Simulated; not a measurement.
The numbers below are computed, except where a source is named.
Species: the uranium ion U4+. Configuration: [Rn] 5f2 (the NIST ground configuration).

Level of theory: scalar-relativistic Kohn-Sham, r2SCAN, spin-polarised, spherical densities, finite nucleus; open shells are filled with parallel spins first (spin-orbit coupling, left out, can overturn this in heavy ions); meta-GGA in the generalised Kohn-Sham scheme; Fermi nuclear charge, rms radius 5.8571 fm (a radial shooting solver on a logarithmic mesh with Libxc functionals).

Energy parts (Ry):
| part | energy |
|---|---|
| total | -55924.4123 |
| kinetic | 65683.2361 |
| electron-nucleus | -141232.6545 |
| Hartree | 20566.8138 |
| exchange-correlation | -941.8078 |

Orbitals (lengths in bohr, moments of r in powers of bohr):
\begin{tabular}{lrrr}
orbital & occ. & eigenvalue (Ry) & <1/r> \\ \hline
1s down & 1 & -8532.411 & 122.6 \\
1s up & 1 & -8532.411 & 122.6 \\
2s down & 1 & -1600.446 & 28.91 \\
2s up & 1 & -1600.446 & 28.91 \\
2p down & 3 & -1330.819 & 24.15 \\
2p up & 3 & -1330.819 & 24.15 \\
3s up & 1 & -407.3523 & 10.67 \\
3s down & 1 & -407.3315 & 10.67 \\
3p up & 3 & -332.2186 & 9.328 \\
3p down & 3 & -332.1971 & 9.328 \\
3d up & 5 & -266.6694 & 8.645 \\
3d down & 5 & -266.6533 & 8.645 \\
4s up & 1 & -106.5725 & 4.649 \\
4s down & 1 & -106.5623 & 4.649 \\
4p up & 3 & -81.93371 & 4.098 \\
4p down & 3 & -81.92670 & 4.097 \\
4d up & 5 & -56.94385 & 3.699 \\
4d down & 5 & -56.93541 & 3.698 \\
4f up & 7 & -30.50555 & 3.352 \\
4f down & 7 & -30.48790 & 3.352 \\
5s up & 1 & -25.98030 & 2.084 \\
5s down & 1 & -25.91819 & 2.089 \\
5p up & 3 & -18.38898 & 1.804 \\
5p down & 3 & -18.29991 & 1.808 \\
5d up & 5 & -10.27005 & 1.501 \\
5d down & 5 & -10.15361 & 1.505 \\
6s up & 1 & -6.30670 & 0.9116 \\
6s down & 1 & -6.19977 & 0.9046 \\
6p up & 3 & -4.35427 & 0.7508 \\
6p down & 3 & -4.27543 & 0.7437 \\
5f up & 2 & -2.94159 & 0.9904 \\
5f down & 0 & -2.81421 & 0.9867 \\
\end{tabular}

The highest occupied level is 5f up at -40.022 eV. For comparison, the ionisation energy in NIST's Atomic Spectra Database is 46 eV (theoretical). In exact Kohn-Sham theory the highest level is minus the ionisation energy, but local and semilocal functionals leave it too shallow, through self-interaction and a potential that decays too fast; potentials with the right tail come closer. The density falls to 0.001 e/bohr^3 at r = 3.42 bohr. Summed over all electrons, <r^2> = 47.39 bohr^2, which gives a Langevin (diamagnetic) susceptibility term of -37.5 x 10^-6 cm^3/mol. The spin density at the nucleus is -2.04 e/bohr^3 (1s 0.05, 2s -0.26, 3s -6.87, 4s 8.69, 5s -31.44, 6s 27.80). The electron density at the nucleus is 6.763e+06 e/bohr^3 (large components only). Spin moment in Bohr magnetons: 2.

Run time: the run behind this took 0.37 s on one thread (processor not recorded).
